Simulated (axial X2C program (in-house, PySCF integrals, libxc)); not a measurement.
# What spin–orbit coupling does to TsCl

Calculated with an axial X2C code built on PySCF integrals. Spin-free means the one-electron spin-free X2C Hamiltonian; two-component (2c) means X2C with spin–orbit coupling and atomic mean-field two-electron Coulomb and Gaunt terms, so the difference of the two also holds small scalar two-electron terms. Basis: Ts dyall-cv3z [14s16p11d8f1g], Cl dyall-av3z [9s8p3d2f] (cores contracted in-house); Gaussian nuclei, density fitting, unrestricted open shells. Masses: Ts 294 u (mass number), Cl 34.969 u.

Spin-free state: M_S = 0, Λ = 0 (closed shell); fragments Ts + Cl.

```
  level  Re (Å)  ωe (cm⁻¹)  De (eV)  μ (D)
   PBE0   2.516      344.2    2.346  -2.73
     HF   2.523      355.2    0.840  -3.40
    MP2   2.506      356.1    2.396    n/a
   CCSD   2.525      344.2    2.153    n/a
CCSD(T)   2.529      338.1      n/a    n/a
   BP86   2.550      322.0    2.523  -2.53
```

Correlated methods: 24 electrons correlated (number of frozen shells: Ts 6 s, 5 p, 3 d, 2 f; Cl 2 s, 1 p), 244 virtual spin orbitals or spinors in MP2, 102 natural virtuals in coupled cluster.

Dipoles are positive if Cl is the positive end.

Two-component determinant lowest at the distance of the search:

Ω = 0 (closed shell); fragments Ts + Cl.

| level | Re (Å) | ωe (cm⁻¹) | De (eV) | μ (D) |
| --- | --- | --- | --- | --- |
| PBE0 | 2.670 | 280.1 | 2.488 | -5.28 |
| HF | 2.710 | 273.9 | 1.182 | -6.70 |
| MP2 | 2.647 | 294.5 | 2.417 | n/a |
| CCSD | 2.676 | 283.7 | 2.259 | n/a |
| CCSD(T) | 2.675 | 283.1 | n/a | n/a |
| BP86 | 2.700 | 264.5 | 2.632 | -4.89 |

Task: From the two tables, how do the constants change at the CCSD(T) level (2c against spin-free)?

Result: At the CCSD(T) level Re increases by 0.146 Å and ωe drops by 55.0 cm⁻¹.

Occupations by symmetry block were frozen at the best pattern of an incomplete PBE0 search. Closed shells are restricted here (equal orbitals for both partners); the stretched side of such a curve lies too high. Dissociation energies refer to the lowest single-determinant-based atoms at the same level and basis. De is not given where an atomic determinant may have missed its ground term or J level, or where the truncated virtual space spoils (T). Coupled cluster ran in a truncated set of natural virtual spinors; the MP2 energy of the rest was added. (T) has no such correction and the atoms are truncated less, which lowers De at CCSD(T) by a hundredth of an eV or more. The 2c atoms are single determinants rather than J levels; their spin–orbit lowering is only partly caught, and De is too large by that part. This holds for PBE0, BP86. The functionals have no current-density term, which raises determinants with orbital currents, atoms included.

Cost: 10 timed runs behind this (inputs of 2 atoms) took 4.1 s to 4.9 min of wall time each (median 8.4 s), on one thread of Intel Xeon at 2.3 GHz. The hosts were shared, so the times are rough.
